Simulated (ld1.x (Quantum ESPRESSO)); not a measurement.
## Configuration tests for neptunium (PAW)

* Element: Np (Z = 93)
* Generator: ld1.x (Quantum ESPRESSO) 7.5
* Type: PAW
* Functional: PBE
* Relativity: scalar-relativistic
* Frozen core: [Xe] 4f14
* Valence charge: 25
* Reference configuration: 5d10 5f4 6s2 6p6 6d1 7s2 7p0
* Partial waves: 6s (bound): rcut 2.70, rcutus 2.85 bohr; 7s (bound): rcut 2.70, rcutus 2.85 bohr; 6p (bound): rcut 2.35, rcutus 3.05 bohr; 7p (bound, empty): rcut 2.35, rcutus 3.05 bohr; 5d (bound): rcut 1.10, rcutus 1.45 bohr; 6d (bound): rcut 1.10, rcutus 1.45 bohr; 5f (bound): rcut 1.60, rcutus 1.90 bohr; 5f channel at 0.1 Ry: rcut 1.60, rcutus 1.90 bohr
* Local potential: all-electron potential smoothed inside 1.20 bohr (lloc = -1)
* Core correction: a·sin(br)/r model core, default radius (ld1.x builds one for every PAW set, though the input has nlcc=.false.)
* Augmentation charge: BESSEL, radius 1.10 bohr

Energies are relative to the spin-unpolarised reference configuration 5d10 5f4 6s2 6p6 6d1 7s2 7p0; without spin polarisation the order of configurations can differ from experiment.

Its overlap operator is not positive definite in a basis up to 400 Ry (lowest eigenvalue s -0.11, p -0.62), so the file is unfit for use: the generalised eigenproblem breaks down once the basis is large enough, and its test numbers describe a broken file.

```
           valence configuration  charge  ΔE all-electron (eV)  error AE − PS (meV)
    5d10 5f4 6s2 6p6 6d1 7s1 7p0      +1                 6.817                 -5.4
    5d10 5f4 6s2 6p6 6d1 7s0 7p0      +2                19.071                  +20
    5d10 5f4 6s2 6p6 6d0 7s0 7p0      +3                37.419                 -9.5
    5d10 5f4 6s2 6p6 6d1 7s0 7p1      +1                10.936                  -46
    5d10 5f3 6s2 6p6 6d0 7s0 7p0      +4                71.622                  +61
5d10 5f4 6s2 6p6 6d1.5 7s1.5 7p0       0                 1.037                 -0.2
    5d10 5f3 6s2 6p6 6d1 7s2 7p0      +1                 9.597                 +128
```

Levels in the configuration 5d10 5f4 6s2 6p6 6d0 7s0 7p0:

```json
{"level": "5d", "all-electron (eV)": "-127.654", "pseudo (eV)": "-127.743"}
{"level": "5f", "all-electron (eV)": "-27.069", "pseudo (eV)": "-27.188"}
{"level": "6s", "all-electron (eV)": "-72.961", "pseudo (eV)": "-73.077"}
{"level": "6p", "all-electron (eV)": "-46.654", "pseudo (eV)": "-46.752"}
```

The ghost test of this file was not conclusive.

Timing: the calculation behind this took 11 s of wall time on one thread (processor not recorded).
